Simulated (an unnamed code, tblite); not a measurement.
Cost and result up the ladder for Mn(dme)(tfac)2 (C14H18F6MnO6) (45 atoms). Charge 0, multiplicity 6. Geometry: PBE-D4/def2-SVP.

```tsv
atom	x (Å)	y (Å)	z (Å)
Mn1	-0.298	0.415	0.097
O2	-2.034	1.768	0.713
C3	-2.156	3.099	0.214
C4	-3.236	0.984	0.664
C5	-3.410	0.376	-0.725
O6	-2.206	-0.290	-1.106
C7	-2.297	-1.710	-1.259
H8	-2.803	3.703	0.887
H9	-2.574	3.124	-0.816
H10	-1.135	3.519	0.178
H11	-3.095	0.183	1.415
H12	-4.115	1.606	0.943
H13	-4.274	-0.323	-0.723
H14	-3.619	1.163	-1.484
H15	-3.044	-1.968	-2.041
H16	-2.552	-2.205	-0.299
H17	-1.294	-2.049	-1.580
O18	1.419	0.395	1.317
C19	1.855	-0.623	1.940
C20	3.350	-0.712	2.148
C21	1.028	-1.693	2.408
C22	-0.347	-1.759	2.161
C23	-1.153	-2.940	2.729
F24	-2.137	-2.487	3.541
F25	-0.408	-3.816	3.436
F26	-1.750	-3.630	1.723
O27	-1.069	-0.941	1.496
H28	3.769	0.300	2.306
H29	3.797	-1.115	1.214
H30	3.632	-1.381	2.983
H31	1.493	-2.509	2.974
O32	0.438	2.023	-1.004
C33	1.546	2.022	-1.635
C34	2.152	3.378	-1.927
C35	2.243	0.853	-2.054
C36	1.795	-0.457	-1.817
C37	2.709	-1.628	-2.231
F38	3.253	-2.193	-1.120
F39	3.730	-1.258	-3.037
F40	2.006	-2.585	-2.868
O41	0.726	-0.834	-1.244
H42	2.451	3.850	-0.967
H43	1.383	4.036	-2.379
H44	3.035	3.328	-2.590
H45	3.196	0.980	-2.582
```

The unnamed code on 2 threads of AMD EPYC 7R13 on a shared host and a share (18 GiB) of an NVIDIA H100 80GB HBM3; xTB runs through tblite. Times are rough, summed over both states, and most runs start from the orbitals of an earlier one. No level here is sound enough to serve as a yardstick. The other state is a quintet.

The xTB rows come from tblite. Single mean-field runs in def2-TZVP are fitted with def2-universal-jkfit. The order of the spin states hangs on the level: the doublet lies 0.58 eV below the sextet at LDA (SPW92)/def2-TZVP, but 0.29 eV above it at PBE-D4/def2-TZVP.

Run but left out: r2SCAN0-D4/def2-TZVP (charge +1 quintet: ⟨S²⟩ 6.36, where a pure state has 6.00).

Raw xTB energies of ions are shifted by several eV, and xTB has no spin-polarisation term.

| level | functions | vertical IE (eV) | remarks |
| --- | --- | --- | --- |
| LDA (SPW92)/def2-TZVP | 959 | 6.73 | spin-contaminated (⟨S²⟩ 6.17) (+1 quintet) |
| GFN1-xTB | 149 | 12.17 | – |
| PBE0-D4/def2-TZVP (with forces) | 959 | 7.56 | spin-contaminated (⟨S²⟩ 6.30) (+1 quintet) |
| PBE-D4/def2-TZVP (with forces) | 959 | 6.59 | spin-contaminated (⟨S²⟩ 6.18) (+1 quintet) |
| B97M-V/def2-TZVP | 959 | 7.10 | spin-contaminated (⟨S²⟩ 6.30) (+1 quintet) |
| r2SCAN-D4/def2-TZVP | 959 | 6.96 | spin-contaminated (⟨S²⟩ 6.27) (+1 quintet) |
| GFN2-xTB | 131 | 10.43 | – |

Q: Estimate how long each takes.

A: LDA (SPW92)/def2-TZVP 20 s; PBE-D4/def2-TZVP (with forces) 22 s; r2SCAN-D4/def2-TZVP 28 s; PBE0-D4/def2-TZVP (with forces) 34 s; B97M-V/def2-TZVP 45 s. On shared hardware such times vary by a factor of up to 3.
